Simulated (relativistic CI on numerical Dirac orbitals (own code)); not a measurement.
**Inner-shell lines of Es64+**

Method of calculation: Dirac-Coulomb-Breit CI, orbitals from a KLI potential per configuration, model QED, valence Slater integrals scaled by 0.85 (own radial code, finite nucleus).

Configurations in the expansion (outside the closed core [Ne] 3s2 3d10): 3p6 4s2 4p5, 3p5 4s2 4p5 4d, 3p5 4s2 4p5 5s, 3p5 4s2 4p5 5d, 3p5 4s 4p6 5d, 3p5 4s 4p6 5s, 3p6 4s 4p6. Levels of other configurations are missing.

The table holds the strongest lines. The upper levels have an inner-shell vacancy. Auger decay, open to those above the ionisation limit, is not computed, and radiative decays to configurations outside the model are missing too. Absolute energies can be off by a few tenths of a per cent, and at this charge the scaling can make term splittings too narrow, so close lines can change order. LS names give the leading component, which can be well under half, for lower levels too. Brackets number the levels in order of energy.

```tsv
E (eV)	Upper	Lower	A (s⁻¹)	gA (s⁻¹)
4811.5	3p5 4s2 4p5 4d 2D_5/2 [18]	3p6 4s2 4p5 2P°_3/2 [1]	4.92e+13	2.95e+14
4815.0	3p5 4s2 4p5 4d 2P_3/2 [19]	3p6 4s2 4p5 2P°_3/2 [1]	5.94e+13	2.38e+14
4818.5	3p5 4s2 4p5 4d 2D_5/2 [21]	3p6 4s2 4p5 2P°_3/2 [1]	3.72e+14	2.23e+15
4821.6	3p5 4s2 4p5 4d 2P_1/2 [23]	3p6 4s2 4p5 2P°_3/2 [1]	2.61e+14	5.23e+14
4822.4	3p5 4s2 4p5 4d 2P_1/2 [40]	3p6 4s2 4p5 2P°_1/2 [2]	4.39e+14	8.77e+14
4824.1	3p5 4s2 4p5 4d 2P_3/2 [26]	3p6 4s2 4p5 2P°_3/2 [1]	3.72e+14	1.49e+15
4825.0	3p5 4s2 4p5 4d 2D_3/2 [43]	3p6 4s2 4p5 2P°_1/2 [2]	4.13e+14	1.65e+15
4843.7	3p5 4s2 4p5 4d 2S_1/2 [28]	3p6 4s2 4p5 2P°_3/2 [1]	1.51e+14	3.02e+14
5986.7	3p5 4s2 4p5 5s 2D_5/2 [49]	3p6 4s2 4p5 2P°_3/2 [1]	3.63e+13	2.18e+14
6078.9	3p5 4s2 4p5 4d 4P_1/2 [55]	3p6 4s2 4p5 2P°_3/2 [1]	1.38e+14	2.76e+14
6079.5	3p5 4s2 4p5 4d 4F_5/2 [57]	3p6 4s2 4p5 2P°_3/2 [1]	3.73e+13	2.24e+14
6082.6	3p5 4s2 4p5 4d 2D_5/2 [58]	3p6 4s2 4p5 2P°_3/2 [1]	1.29e+14	7.74e+14
6083.0	3p5 4s2 4p5 4d 2D_3/2 [100]	3p6 4s2 4p5 2P°_1/2 [2]	1.61e+14	6.46e+14
6083.2	3p5 4s2 4p5 4d 2P_3/2 [59]	3p6 4s2 4p5 2P°_3/2 [1]	1.60e+14	6.41e+14
6098.8	3p5 4s2 4p5 4d 2P_1/2 [101]	3p6 4s2 4p5 2P°_1/2 [2]	1.67e+14	3.34e+14
6447.2	3p5 4s2 4p5 5d 2D_5/2 [81]	3p6 4s2 4p5 2P°_3/2 [1]	8.21e+13	4.93e+14
6447.8	3p5 4s2 4p5 5d 2S_1/2 [83]	3p6 4s2 4p5 2P°_3/2 [1]	1.74e+14	3.48e+14
6448.4	3p5 4s2 4p5 5d 2P_3/2 [84]	3p6 4s2 4p5 2P°_3/2 [1]	1.02e+14	4.09e+14
6455.7	3p5 4s2 4p5 5s 2D_5/2 [90]	3p6 4s2 4p5 2P°_3/2 [1]	2.76e+13	1.66e+14
6458.7	3p5 4s 4p6 5d 2P°_3/2 [135]	3p6 4s 4p6 2S_1/2 [3]	1.26e+14	5.04e+14
6458.8	3p5 4s 4p6 5d 2P°_1/2 [136]	3p6 4s 4p6 2S_1/2 [3]	2.22e+14	4.43e+14
6461.2	3p5 4s2 4p5 5d 2D_3/2 [120]	3p6 4s2 4p5 2P°_1/2 [2]	9.67e+13	3.87e+14
6461.9	3p5 4s2 4p5 5d 2P_1/2 [121]	3p6 4s2 4p5 2P°_1/2 [2]	2.30e+14	4.60e+14
6462.1	3p5 4s2 4p5 5d 2D_3/2 [123]	3p6 4s2 4p5 2P°_1/2 [2]	1.30e+14	5.21e+14
6462.1	3p5 4s2 4p5 5d 2D_5/2 [96]	3p6 4s2 4p5 2P°_3/2 [1]	7.99e+13	4.80e+14
6462.5	3p5 4s 4p6 5d 2P°_3/2 [139]	3p6 4s 4p6 2S_1/2 [3]	9.87e+13	3.95e+14
6462.5	3p5 4s2 4p5 5d 2P_3/2 [97]	3p6 4s2 4p5 2P°_3/2 [1]	7.23e+13	2.89e+14
7764.1	3p5 4s2 4p5 5d 2D_5/2 [147]	3p6 4s2 4p5 2P°_3/2 [1]	6.60e+13	3.96e+14
7764.2	3p5 4s2 4p5 5d 4P_1/2 [148]	3p6 4s2 4p5 2P°_3/2 [1]	9.02e+13	1.80e+14
7764.4	3p5 4s2 4p5 5d 2D_3/2 [167]	3p6 4s2 4p5 2P°_1/2 [2]	6.75e+13	2.70e+14
7765.8	3p5 4s2 4p5 5d 2P_1/2 [168]	3p6 4s2 4p5 2P°_1/2 [2]	1.05e+14	2.10e+14
7767.2	3p5 4s2 4p5 5d 2F_5/2 [150]	3p6 4s2 4p5 2P°_3/2 [1]	3.67e+13	2.20e+14
7767.3	3p5 4s2 4p5 5d 2P_3/2 [151]	3p6 4s2 4p5 2P°_3/2 [1]	9.87e+13	3.95e+14
7770.6	3p5 4s 4p6 5d 4D°_1/2 [176]	3p6 4s 4p6 2S_1/2 [3]	1.03e+14	2.05e+14
7770.7	3p5 4s 4p6 5d 2P°_3/2 [177]	3p6 4s 4p6 2S_1/2 [3]	9.34e+13	3.74e+14
```

Run time: the calculation behind this took 1.3 s (wall time) on one thread (processor not recorded).
